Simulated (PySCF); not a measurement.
Lr⁷⁹⁺: ionisation energy

Lr⁷⁹⁺ [Ar] 3d6 [3d3/2^4 3d5/2^2, M_J = 4] → Lr⁸⁰⁺ [Ar] 3d5 [3d3/2^4 3d5/2^1, M_J = 5/2], as a difference of total energies. Calculation: PySCF 2.14, in an uncontracted even-tempered set (15 s from 32 bohr⁻², ratio 2.8; 13 p from 42 bohr⁻², ratio 2.8; 8 d from 42 bohr⁻², ratio 2.8; 3 f from 140 bohr⁻², ratio 3); the two-component X2C-1e Hamiltonian. Correlated levels: [Ne] frozen; the 70 highest virtual spinors dropped. "Screened" scales the spin-orbit matrix elements by Boettger's factors to mimic the two-electron term; Breit and QED terms are absent.

```json
{"method": "GHF (spin-free)", "ionisation energy (eV)": "10838.1"}
{"method": "GMP2 (spin-free)", "ionisation energy (eV)": "10839.2"}
{"method": "GHF (screened spin-orbit)", "ionisation energy (eV)": "10728.1"}
{"method": "GMP2 (screened spin-orbit)", "ionisation energy (eV)": "10727.9"}
```

Breit and QED terms and the two-electron picture change are absent.

The spin-free rows relax to the high-spin LS determinant and lack the spin-orbit shift.

The labels give the starting determinants; with spin-orbit coupling the two ends relaxed to ⟨J²⟩ = 20.00, ⟨L²⟩ = 14.24, ⟨S²⟩ = 2.80 and ⟨J²⟩ = 8.75, ⟨L²⟩ = 7.55, ⟨S²⟩ = 2.72.

For comparison: 10720 ± 140 eV (theoretical estimate listed by NIST; NIST Atomic Spectra Database, ionization energies).
